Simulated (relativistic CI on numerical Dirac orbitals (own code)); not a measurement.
# Level scheme of Rf LXXX

Calculated at this level of theory: Dirac-Coulomb-Breit CI, orbitals from a KLI potential per configuration, model QED, unscaled Slater integrals (own radial code, finite nucleus).

Configurations in the expansion (outside the closed core [Ne]): 3s²3p⁶3d⁷, 3s²3p⁵3d⁸, 3s²3p⁴3d⁹, 3s3p⁶3d⁸, 3p⁶3d⁹, 3s3p⁵3d⁹, 3s²3p⁶3d⁶4s, 3s²3p⁶3d⁶4p, 3s²3p⁴3d⁸4s, 3s²3p⁶3d⁶4d, 3s²3p⁵3d⁷4s, 3s²3p⁶3d⁶4f, 3s²3p⁴3d⁸4p, 3s²3p⁶3d⁵4s², 3s²3p⁵3d⁷4p, 3s²3p⁶3d⁶5s. Levels of other configurations are missing.

```tsv
No.	Configuration	Term	J	E (eV)	%	Next component (%)	Landé g	jj configuration (%)
41	3s²3p⁵3d⁸	²D°	3/2	1314.55	55	17 ⁴P°	0.984	3p3/2^3 3d3/2^3 3d5/2^5 (99)
42	3s²3p⁵3d⁸	²F°	5/2	1320.22	74	18 ²D°	0.922	3p3/2^3 3d3/2^3 3d5/2^5 (100)
43	3s²3p⁵3d⁸	²P°	1/2	1323.53	67	25 ⁴D°	0.641	3p3/2^3 3d3/2^3 3d5/2^5 (99)
44	3s²3p⁵3d⁸	⁴D°	3/2	1611.30	29	27 ⁴F°	0.921	3p3/2^3 3d3/2^2 3d5/2^6 (100)
45	3s²3p⁵3d⁸	²G°	7/2	1622.84	37	29 ²F°	0.994	3p3/2^3 3d3/2^2 3d5/2^6 (99)
46	3s²3p⁵3d⁸	⁴D°	1/2	1623.95	65	32 ²P°	0.252	3p3/2^3 3d3/2^2 3d5/2^6 (100)
47	3s²3p⁵3d⁸	²D°	5/2	1624.14	28	25 ⁴F°	0.980	3p3/2^3 3d3/2^2 3d5/2^6 (99)
48	3s²3p⁵3d⁸	²P°	3/2	1664.84	47	18 ⁴D°	1.264	3p3/2^3 3d3/2^2 3d5/2^6 (99)
49	3s²3p⁴3d⁹	²F	7/2	1827.63	50	40 ⁴D	1.231	3p3/2^2 3d5/2^5 (100)
50	3s²3p⁴3d⁹	⁴F	9/2	1830.02	68	32 ²G	1.236	3p3/2^2 3d5/2^5 (100)
51	3s²3p⁴3d⁹	²P	1/2	1846.74	70	18 ²S	0.939	3p3/2^2 3d5/2^5 (100)
52	3s²3p⁴3d⁹	²D	5/2	1875.85	70	21 ⁴D	1.194	3p3/2^2 3d5/2^5 (100)
53	3s²3p⁴3d⁹	²P	3/2	1887.78	47	33 ²D	1.190	3p3/2^2 3d5/2^5 (100)
54	3s²3p⁴3d⁹	²D	5/2	1894.05	51	27 ⁴P	1.224	3p3/2^2 3d5/2^5 (99)
55	3s²3p⁴3d⁹	⁴P	3/2	2196.01	29	26 ²D	1.184	3p3/2^2 3d3/2^3 3d5/2^6 (100)
56	3s²3p⁴3d⁹	²F	7/2	2206.56	37	31 ²G	1.076	3p3/2^2 3d3/2^3 3d5/2^6 (100)
57	3s²3p⁴3d⁹	⁴P	1/2	2209.39	57	19 ²P	1.903	3p3/2^2 3d3/2^3 3d5/2^6 (100)
58	3s²3p⁴3d⁹	²F	5/2	2209.76	34	27 ⁴D	1.089	3p3/2^2 3d3/2^3 3d5/2^6 (99)
59	3s²3p⁴3d⁹	²D	3/2	2242.25	72	14 ⁴D	0.795	3p3/2^2 3d3/2^3 3d5/2^6 (100)
60	3s²3p⁵3d⁸	⁴D°	7/2	2753.27	44	26 ²F°	1.243	3p1/2 3p3/2^4 3d5/2^4 (100)
61	3s²3p⁵3d⁸	²G°	9/2	2766.47	45	23 ⁴G°	1.119	3p1/2 3p3/2^4 3d5/2^4 (100)
62	3s²3p⁵3d⁸	²P°	3/2	2771.74	31	29 ²D°	1.274	3p1/2 3p3/2^4 3d5/2^4 (100)
63	3s²3p⁵3d⁸	²F°	5/2	2778.95	39	32 ²D°	1.060	3p1/2 3p3/2^4 3d5/2^4 (100)
64	3s²3p⁵3d⁸	²P°	1/2	2811.63	68	23 ⁴D°	0.626	3p1/2 3p3/2^4 3d5/2^4 (100)
65	3s²3p⁵3d⁸	⁴G°	7/2	3070.09	48	23 ²G°	0.993	3p1/2 3p3/2^4 3d3/2^3 3d5/2^5 (100)
66	3s²3p⁵3d⁸	⁴F°	5/2	3072.33	25	23 ²D°	1.038	3p1/2 3p3/2^4 3d3/2^3 3d5/2^5 (100)
67	3s²3p⁵3d⁸	⁴D°	3/2	3081.43	40	25 ²D°	1.129	3p1/2 3p3/2^4 3d3/2^3 3d5/2^5 (100)
68	3s²3p⁵3d⁸	⁴P°	1/2	3086.68	50	28 ⁴D°	1.764	3p1/2 3p3/2^4 3d3/2^3 3d5/2^5 (100)
69	3s²3p⁵3d⁸	²H°	9/2	3090.22	61	30 ²G°	0.973	3p1/2 3p3/2^4 3d3/2^3 3d5/2^5 (100)
70	3s²3p⁵3d⁸	²D°	5/2	3129.76	30	26 ⁴D°	1.117	3p1/2 3p3/2^4 3d3/2^3 3d5/2^5 (100)
```

Energies count from the lowest computed level; ° marks odd parity. Filled j subshells are mostly left out of the jj labels.

The mean weight of the leading LS term, summed over parents, in these 30 levels is 49 %, and that of the leading jj configuration (from the same eigenvectors) 100 %, so jj coupling describes them better and the LS labels are nominal.

At this charge energies of transitions that change n are usually good to better than 1 %, and those within a shell (Δn = 0) to a few per cent.

LS names give the leading component of a level, which can be under half, so a name can repeat, a term be missing and a line seem to break the LS rules.

Cost: the run behind this took 2.5 s (wall time) on one thread (processor not recorded).
